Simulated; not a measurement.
The lawrencium ion Lr95+, 8 electrons, occupied as [He] 2s2 2p4.

All-electron calculation, scalar-relativistic Kohn-Sham, BLYP, spin-polarised, spherical densities, finite nucleus; open shells are filled with parallel spins first (spin-orbit coupling, left out, can overturn this in heavy ions); Fermi nuclear charge, rms radius 5.95 fm (estimated from 0.836 A^(1/3) + 0.57 fm). Program: a radial shooting solver on a logarithmic mesh with Libxc functionals.

Energy parts (eV):
| part | energy |
|---|---|
| total | -575204.18 |
| kinetic | 791705.64 |
| electron-nucleus | -1385378.66 |
| Hartree | 23440.48 |
| exchange-correlation | -4971.64 |

Orbitals (lengths in bohr, moments of r in powers of bohr; r(max) is where P^2 peaks):
orbital,occ.,eigenvalue (eV),<1/r>,r(max),<r>
1s up,1,-165764.3,153.2,0.006488,0.01141
1s down,1,-165716.8,153.2,0.006486,0.01140
2s up,1,-41118.47,36.92,0.03971,0.04703
2s down,1,-41034.52,36.89,0.03972,0.04706
2p up,3,-34904.57,28.63,0.03502,0.04509
2p down,1,-34812.58,28.61,0.03505,0.04514

The highest occupied level is 2p down at -34813 eV. Spin moment in Bohr magnetons: 2. Summed over all electrons, <r^2> = 0.01563 bohr^2, which gives a Langevin (diamagnetic) susceptibility term of -0.0124 x 10^-6 cm^3/mol. For comparison, the ionisation energy in NIST's Atomic Spectra Database is 33400 eV (theoretical). In exact Kohn-Sham theory the highest level is minus the ionisation energy, but local and semilocal functionals leave it too shallow, through self-interaction and a potential that decays too fast; potentials with the right tail come closer.

Time and hardware: the run behind this took 0.08 s on one thread (processor not recorded).
